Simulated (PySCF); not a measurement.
Intended: CHNO, charge -1, doublet, geometry from GFN2-xTB (a state made from the parent by changing its charge; the spin is typed, not shown lowest), HF/cc-pVDZ (PySCF).

Input for PySCF:
```python
from pyscf import gto, scf

mol = gto.M(
    atom='''
N    -1.109323    0.268097    0.170631
C     0.073994   -0.276219    0.204994
O     1.135554   -0.000655   -0.403977
H    -1.763135   -0.214123    0.807437
''',
    basis='cc-pvdz',
    charge=-1,
    spin=1,
    verbose=4,
)

mf = scf.UHF(mol)
mf.kernel
print('E =', mf.e_tot)
```

It wrote (shortened):

```
PySCF version 2.14.0

[INPUT] verbose = 4
[INPUT] num. atoms = 4
[INPUT] num. electrons = 23
[INPUT] charge = -1
[INPUT] spin (= nelec alpha-beta = 2S) = 1
[INPUT] symmetry False subgroup None
[INPUT] Mole.unit = angstrom
[INPUT] Symbol           X                Y                Z      unit          X                Y                Z       unit  Magmom
[INPUT]  1 N     -1.109323000000   0.268097000000   0.170631000000 AA   -2.096316653681   0.506629904818   0.322445858361 Bohr   0.0
[INPUT]  2 C      0.073994000000  -0.276219000000   0.204994000000 AA    0.139828394861  -0.521978260401   0.387382517179 Bohr   0.0
[INPUT]  3 O      1.135554000000  -0.000655000000  -0.403977000000 AA    2.145886059654  -0.001237770612  -0.763405890623 Bohr   0.0
[INPUT]  4 H     -1.763135000000  -0.214123000000   0.807437000000 AA   -3.331842270635  -0.404633826970   1.525834792840 Bohr   0.0

nuclear repulsion = 56.5832876388616
number of shells = 18
number of NR pGTOs = 85
number of NR cGTOs = 47
basis = cc-pvdz
ecp = {}
E = 0
```

Find the mistake and give the fix.

mf.kernel was named but not called. No SCF is run; the script ends without an error and prints an energy of 0. Mend: mf.kernel().
```diff
 mf = scf.UHF(mol)
-mf.kernel
-print('E =', mf.e_tot)
+mf.kernel()
```
The mended run converges to -167.71289 Eh.
